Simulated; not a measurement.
All-electron atom: the curium ion Cm+ in [Xe] 4f14 5d10 5f7 6s1 6p6 7s2 7p1 (not the ground configuration).

Calculated with a radial shooting solver on a logarithmic mesh with Libxc functionals: scalar-relativistic Kohn-Sham, r2SCAN, spin-polarised, spherical densities, finite nucleus; open shells are filled with parallel spins first (spin-orbit coupling, left out, can overturn this in heavy ions); meta-GGA in the generalised Kohn-Sham scheme; Fermi nuclear charge, rms radius 5.8153 fm.

Energy parts (hartree):
part                       energy
total                 -31200.9339
kinetic                37338.1216
electron-nucleus      -79509.7893
Hartree                11480.5394
exchange-correlation    -509.8057

Orbitals (lengths in bohr, moments of r in powers of bohr):
orbital  occ.  eigenvalue (hartree)      <r^2>       <r^4>
1s up       1             -4735.468  0.0002317   1.558e-07
1s down     1             -4735.464  0.0002317   1.558e-07
2s up       1             -902.1262   0.003440  0.00002087
2s down     1             -902.1250   0.003440  0.00002087
2p up       3             -738.2103   0.003149  0.00001987
2p down     3             -738.2084   0.003149  0.00001987
3s up       1             -232.0063    0.02202   0.0007330
3s down     1             -231.9583    0.02202   0.0007328
3p up       3             -186.8161    0.02403   0.0009046
3p down     3             -186.7656    0.02403   0.0009043
3d up       5             -149.9693    0.02011   0.0007043
3d down     5             -149.9303    0.02011   0.0007039
4s up       1             -61.41732     0.1006     0.01445
4s down     1             -61.39119     0.1007     0.01447
4p up       3             -46.62904     0.1186     0.02047
4p down     3             -46.61054     0.1187     0.02047
4d up       5             -32.54073     0.1289     0.02548
4d down     5             -32.51803     0.1289     0.02543
4f up       7             -17.96871     0.1251     0.02753
4f down     7             -17.92560     0.1250     0.02738
5s up       1             -14.51049     0.4248      0.2521
5s down     1             -14.37289     0.4209      0.2472
5p up       3              -9.88648     0.5419      0.4178
5p down     3              -9.69794     0.5354      0.4074
5d up       5              -5.18051     0.7379      0.8166
5d down     5              -4.94369     0.7283      0.7997
5f up       7              -0.87065      1.602       4.953
5f down     0              -0.62679      1.784       6.793
6s up       1              -2.71408      1.958       5.435
6s down     0              -2.46533      2.058       6.096
6p up       3              -1.53186      2.906       12.42
6p down     3              -1.36610      3.153       14.84
6d up       0              -0.46643      6.873       80.14
6d down     0              -0.39872      7.490       93.40
7s up       1              -0.48634      12.30       219.3
7s down     1              -0.44091      12.39       221.6
7p up       1              -0.28415      19.79       562.9
7p down     0              -0.22635      19.41       537.5

The highest occupied level is 7p up at -7.732 eV. The configuration is held as typed, so some empty levels lie below it. Summed over all electrons, <r^2> = 91.60 bohr^2, which gives a Langevin (diamagnetic) susceptibility term of -72.5 x 10^-6 cm^3/mol.

The run behind this took 0.36 s of wall time on one thread (processor not recorded).
